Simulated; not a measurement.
Results of a calculation; reference values are marked as such.
The cerium ion Ce3+, 55 electrons, occupied as [Kr] 4d10 4f1 5s2 5p5 6p1 (not the ground configuration).

Code: a radial shooting solver on a logarithmic mesh with Libxc functionals. Model: non-relativistic Kohn-Sham, PBE, spin-polarised, spherical densities, point nucleus; open shells are filled with parallel spins first (spin-orbit coupling, left out, can overturn this in heavy ions); relativity is left out, which matters for an element this heavy.

Energy parts (Ry):
total: -17133.5950
kinetic: 17128.1301
electron-nucleus: -40440.8442
Hartree: 6581.7410
exchange-correlation: -402.6219

Orbitals (lengths in bohr, moments of r in powers of bohr; r(90%) holds 90 % of the orbital's charge):
\begin{tabular}{lrrrrr}
orbital & occ. & eigenvalue (Ry) & <r^2> & <r> & r(90%) \\ \hline
1s up & 1 & -2817.253 & 0.0009166 & 0.02618 & 0.0465 \\
1s down & 1 & -2817.247 & 0.0009166 & 0.02618 & 0.0465 \\
2s up & 1 & -439.9331 & 0.01475 & 0.1121 & 0.172 \\
2s down & 1 & -439.9299 & 0.01475 & 0.1121 & 0.172 \\
2p up & 3 & -416.2146 & 0.01102 & 0.09528 & 0.154 \\
2p down & 3 & -416.2094 & 0.01102 & 0.09528 & 0.154 \\
3s up & 1 & -96.38990 & 0.09817 & 0.2935 & 0.429 \\
3s down & 1 & -96.36016 & 0.09814 & 0.2934 & 0.429 \\
3p up & 3 & -86.13790 & 0.09287 & 0.2833 & 0.423 \\
3p down & 3 & -86.10935 & 0.09283 & 0.2833 & 0.423 \\
3d up & 5 & -67.04691 & 0.07604 & 0.2542 & 0.397 \\
3d down & 5 & -67.02466 & 0.07600 & 0.2541 & 0.396 \\
4s up & 1 & -21.15093 & 0.5023 & 0.6676 & 0.957 \\
4s down & 1 & -21.07953 & 0.5020 & 0.6675 & 0.957 \\
4p up & 3 & -17.32401 & 0.5371 & 0.6878 & 0.999 \\
4p down & 3 & -17.25174 & 0.5366 & 0.6875 & 0.998 \\
4d up & 5 & -10.61353 & 0.6346 & 0.7404 & 1.11 \\
4d down & 5 & -10.53832 & 0.6332 & 0.7397 & 1.11 \\
4f up & 1 & -2.84819 & 1.208 & 0.9815 & 1.64 \\
4f down & 0 & -2.76101 & 1.201 & 0.9783 & 1.64 \\
5s up & 1 & -4.83809 & 2.670 & 1.546 & 2.20 \\
5s down & 1 & -4.72907 & 2.683 & 1.549 & 2.21 \\
5p up & 3 & -3.74561 & 3.237 & 1.698 & 2.44 \\
5p down & 2 & -3.64103 & 3.263 & 1.705 & 2.45 \\
6p up & 1 & -1.37714 & 16.11 & 3.812 & 5.34 \\
\end{tabular}

The highest occupied level is 6p up at -18.737 eV. The configuration is held as typed, so some empty levels lie below it. Virial ratio -V/T = 2.00032.

Timing: the calculation behind this needed 0.27 s of wall time on one thread (processor not recorded).
